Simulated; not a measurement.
The thorium ion Th2+, 88 electrons, occupied as [Rn] 5f1 6d1 (the NIST ground configuration). All-electron calculation, Dirac Kohn-Sham, Slater X-alpha with alpha = 0.59, spin-unpolarised, spherical densities, finite nucleus; open shells fill j = l - 1/2 first; Fermi nuclear charge, rms radius 5.7848 fm. Program: a radial shooting solver on a logarithmic mesh with Libxc functionals.

X-ray form factor f0, the Fourier transform of the density (f0(0) = 88):

sin(theta)/lambda (1/angstrom)  f0 (electrons)
0.05                                    86.844
0.1                                     83.774
0.15                                    79.638
0.2                                     75.192
0.25                                    70.886
0.3                                     66.912
0.4                                     60.011
0.5                                     54.168
0.6                                     49.066
0.8                                     40.697
1                                       34.347
1.25                                    28.219
1.5                                     23.408
2                                       17.145

Timing: the run behind this took 0.19 s on one thread (processor not recorded).
